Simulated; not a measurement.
Reactions of C2H7BOS, SMILES `COBCS`.

Calculated with an electronic-structure code (gas phase, PBE0-D4/def2-TZVP geometries, no zero-point term in ΔE). CCSD(T)/CBS is the MP2 limit (def2-TZVPP, def2-QZVPP) plus CCSD(T) − MP2 in def2-TZVPP, frozen cores. This one scheme is used for every species. Functionals use def2-TZVPP. Scalar relativity is left out up to krypton. One conformer a species, not always the lowest. Close contacts that the SMILES don't draw, and that count in the energies: S···Al 2.56 Å in `[CH3][AlH][O]CS`.

| reaction | CCSD(T)/CBS(def2) (kJ/mol) |
| --- | --- |
| `COBCS` + `[CH3][AlH][OH]` → `[CH3][AlH][O]CS` + `BOC` | 80 |
| `COBCS` + `OB[SiH3]` → `[SiH3]BOCS` + `BOC` | ? |
| `COBCS` + H₂ → `CBOC` + H₂S | -73 |
| `COBCS` + `[ZnH2]` → `CO[BH][ZnH]` + CH₃SH | 36 |

**Question.** Fill in the missing values. (Estimate.)

**Answer.** The program gave: `COBCS` + `OB[SiH3]` → `[SiH3]BOCS` + `BOC`: +89.0 kJ/mol.

Largest T1 diagnostic: 0.016, for `[ZnH2]`.

Wall times of runs on species here: PBE0-D4/def2-TZVP vibrational analysis (10 runs), 0.15 s to 3.3 min each. They ran on 2 to 4 threads of various Arm Neoverse and Intel Xeon processors (where recorded). Some shared hosts; development build.
